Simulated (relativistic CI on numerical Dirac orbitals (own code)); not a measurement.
## What each ingredient does to the levels of Lr28+

Base calculation: Dirac-Coulomb-Breit CI, separate exchange-only KLI orbitals for each configuration, QED by a radiative potential, unscaled Slater integrals.

Configuration list (outside the closed core [Kr] 4d10): 4f14.5s2.5p6.5d7, 4f14.5s2.5p6.5d6.5f, 4f14.5s2.5p5.5d8, 4f14.5s2.5p6.5d6.6s, 4f14.5s2.5p6.5d6.5g, 4f14.5s2.5p5.5d7.5f, 4f14.5s.5p6.5d8, 4f14.5s2.5p6.5d6.6p, 4f14.5s2.5p6.5d5.5f.6s, 4f14.5s2.5p5.5d7.5g, 4f14.5s.5p6.5d7.5f, 4f14.5s2.5p6.5d5.6s.6p, 4f14.5s2.5p6.5d6.6d, 4f14.5s2.5p5.5d7.6s, 4f14.5s2.5p6.5d6.7s, 4f13.5s2.5p6.5d8, 4f14.5s2.5p6.5d5.6s2, 4f14.5s2.5p6.5d4.5f.6s2, 4f14.5s2.5p6.5d4.5g.6s2, 4f14.5s2.5p5.5d5.5f.6s2, 4f14.5p6.5d9, 4f14.5p5.5d10, 4f14.5p5.5d9.5f, 4f14.5p6.5d8.6s, 4f14.5p5.5d9.6s, 4f14.5p5.5d8.5f.6s. Double excitations out of closed p, d and f shells are left out; levels of such configurations are missing from the list, as are those of other unlisted configurations, and high levels can miss mixing partners. These lack a partner that the ground configuration has and come out too high: 4f14.5s2.5p5.5d7.5g, 4f13.5s2.5p6.5d8.

Variants: (1) configuration mixing switched off; (2) one mean potential for all configurations. Shifts of the energy above 4f14.5s2.5p6.5d7 4F_9/2, in cm⁻¹, for the lowest level and the first level of each name with at least 55 % of one term (blank where a level changes its place among those of its configuration and J or its character, or is not in the variant):

| Level | Base | Δ(1) | Δ(2) |
| --- | --- | --- | --- |
| 4f14.5s2.5p6.5d7 4F_9/2 | 0 | 0 | 0 |
| 4f14.5s2.5p6.5d7 4F_7/2 | 168165 | -1679 | -44 |
| 4f14.5s2.5p6.5d7 4P_5/2 | 194173 | -504 | -51 |
| 4f14.5s2.5p6.5d7 2H_11/2 | 203753 | +1363 | -51 |
| 4f14.5s2.5p6.5d7 2F_7/2 | 219069 | +585 | -53 |
| 4f14.5s2.5p6.5d7 2F_5/2 | 227440 | +1098 | -54 |
| 4f14.5s2.5p6.5d7 2D_3/2 | 273519 | -2477 | -58 |
| 4f14.5s2.5p6.5d7 4F_5/2 | 355273 | -3546 | -91 |
| 4f14.5s2.5p6.5d7 2H_9/2 | 375930 | -1066 | -94 |
| 4f14.5s2.5p5.5d8 4G°_11/2 | 1270887 | -2101 | -1449 |

At this charge energies of transitions that change n are usually good to better than 1 %, and those within a shell (Δn = 0) to a few per cent. Terms inside the open d or f shell come out 10 to 20 % too wide with unscaled integrals.

Ionisation energy from the two ground configurations alone: base 851.427 eV. The NIST ASD value (theoretical) is 852 eV.

LS names give the leading component of a level, which can be under half, so a name can repeat, a term be missing and a line seem to break the LS rules.

Time and hardware: 3 timed runs behind this took 12 to 14 s of wall time each, on one thread of Arm Neoverse V2. The hosts were shared with other jobs.
